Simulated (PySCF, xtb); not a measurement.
Al(H)(Cl)2(NH3) (AlCl2H4N), SMILES N.[Cl][AlH][Cl] (of its parts, which are bonded in the computed structure), neutral, multiplicity 1.

Harmonic wavenumbers (cm⁻¹) from GFN2-xTB in xtb at its own minimum, in rising order: 98, 109, 117, 145, 330, 379, 400, 455, 564, 577, 637, 1221, 1481, 1482, 1845, 3354, 3393, 3398.

### Question
What does PySCF 2.14.0 with PBE0-D3(BJ)/def2-SVP give at its own minimum? (Estimate from the structure and the level; the computed values follow.)

### Answer
82, 142, 145, 188, 445, 463, 520, 557, 597, 716, 724, 1218, 1609, 1621, 1965, 3478, 3604, 3617. Paired by order, the mean absolute difference is 97 cm⁻¹ and the zero-point energies are 28.6 and 31.0 kcal/mol.
